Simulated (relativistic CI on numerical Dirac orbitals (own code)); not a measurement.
# Inner-shell lines of Rg⁸⁹⁺

Method of calculation: Dirac-Coulomb-Breit CI, KLI orbitals optimised for each configuration, QED by a radiative potential, unscaled Slater integrals (own radial code, finite nucleus).

CI space (outside the closed core 1s2 2p6 3s2 3p6): 2s2 3d4, 2s 3d4 4p. Levels of other configurations are missing.

The table holds the strongest lines. The upper levels have an inner-shell vacancy. Auger decay, open to those above the ionisation limit, is not computed, and radiative decays to configurations outside the model are missing too. Absolute energies can be off by a few tenths of a per cent, so close lines can change order. LS names give the leading component, which can be well under half, for lower levels too. Brackets number the levels in order of energy.

| E (eV) | Upper | Lower | A (s⁻¹) | gA (s⁻¹) |
| --- | --- | --- | --- | --- |
| 37121.8 | 2s 3d4 4p 3G°_5 [39] | 2s2 3d4 1G_4 [3] | 1.05e+15 | 1.16e+16 |
| 37133.2 | 2s 3d4 4p 3I°_7 [58] | 2s2 3d4 1I_6 [11] | 1.05e+15 | 1.58e+16 |
| 37133.2 | 2s 3d4 4p 3H°_6 [57] | 2s2 3d4 3H_5 [10] | 9.15e+14 | 1.19e+16 |
| 37134.7 | 2s 3d4 4p 5F°_5 [55] | 2s2 3d4 3H_4 [8] | 8.91e+14 | 9.80e+15 |
| 37137.7 | 2s 3d4 4p 3G°_5 [91] | 2s2 3d4 3F_4 [17] | 1.05e+15 | 1.15e+16 |
| 37138.0 | 2s 3d4 4p 3H°_5 [68] | 2s2 3d4 3G_4 [14] | 8.68e+14 | 9.55e+15 |
| 37144.6 | 2s 3d4 4p 3F°_3 [101] | 2s2 3d4 1D_2 [18] | 1.05e+15 | 7.38e+15 |
| 37148.8 | 2s 3d4 4p 3H°_6 [111] | 2s2 3d4 3G_5 [23] | 7.31e+14 | 9.50e+15 |
| 37149.8 | 2s 3d4 4p 3I°_7 [110] | 2s2 3d4 3H_6 [22] | 1.06e+15 | 1.58e+16 |
| 37151.9 | 2s 3d4 4p 5F°_5 [108] | 2s2 3d4 5D_4 [20] | 9.43e+14 | 1.04e+16 |
| 37156.4 | 2s 3d4 4p 3G°_5 [143] | 2s2 3d4 1G_4 [28] | 1.04e+15 | 1.15e+16 |
| 37157.0 | 2s 3d4 4p 5D°_4 [112] | 2s2 3d4 5D_3 [21] | 8.21e+14 | 7.39e+15 |
| 37158.6 | 2s 3d4 4p 3F°_4 [123] | 2s2 3d4 3D_3 [26] | 9.55e+14 | 8.60e+15 |
| 37171.1 | 2s 3d4 4p 1H°_5 [83] | 2s2 3d4 1I_6 [11] | 8.21e+14 | 9.03e+15 |
| 37171.4 | 2s 3d4 4p 3G°_5 [184] | 2s2 3d4 3F_4 [32] | 1.06e+15 | 1.17e+16 |
| 37177.9 | 2s 3d4 4p 3D°_3 [198] | 2s2 3d4 3P_2 [33] | 1.06e+15 | 7.39e+15 |
| 37186.3 | 2s 3d4 4p 3F°_4 [131] | 2s2 3d4 3G_5 [23] | 9.02e+14 | 8.11e+15 |
| 37198.8 | 2s 3d4 4p 3D°_3 [202] | 2s2 3d4 3F_4 [32] | 1.06e+15 | 7.45e+15 |
| 38200.7 | 2s 3d4 4p 3I°_7 [238] | 2s2 3d4 1I_6 [11] | 5.17e+14 | 7.76e+15 |
| 38217.9 | 2s 3d4 4p 3I°_7 [326] | 2s2 3d4 3H_6 [22] | 5.09e+14 | 7.64e+15 |

The calculation behind this took 0.83 s of wall time on one thread (processor not recorded).
